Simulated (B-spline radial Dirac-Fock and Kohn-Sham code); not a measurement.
# Satellites and hypersatellites of the K lines of Cf⁷⁺

System: californium as Cf⁷⁺, configuration [Rn] 5f5.

Model: relaxed Dirac-Fock hole states (ΔSCF) with Breit and QED corrections and a finite nucleus. Program: a B-spline atomic structure program. Each two-hole energy is an average over J within one jj subconfiguration, not an observable level; in light atoms, where LS coupling holds, the j-resolved values are not observed lines, and for a K spectator the Kα1 hypersatellite is nearly forbidden. Correlation and solid-state effects are left out.

Lines without a spectator: Kα2 (K-L2) 109825.7 eV, Kα1 (K-L3) 115027.3 eV, Kβ3 (K-M2) 128576.8 eV, Kβ1 (K-M3) 129804.9 eV. Shifts in eV with one spectator hole (a dash: not computed, or left out as unreliable):

```csv
spectator hole,Kα2,Kα1,Kβ3,Kβ1
K (1s),+1576.0,+1807.0,+2076.1,+2132.2
L2 (2p1/2),+231.5,+346.6,–,+576.4
L3 (2p3/2),+115.6,+148.8,+330.2,–
M2 (3p1/2),–,+61.1,+99.2,+119.8
M3 (3p3/2),+20.29,–,+63.8,+68.5
M4 (3d3/2),+5.28,+3.63,–,–
M5 (3d5/2),-1.25,+5.12,–,–
```

Run: 90 s of CPU time on 1 thread of AMD EPYC 7R43 64-Core Processor (shared host), peak memory 0.63 GiB.
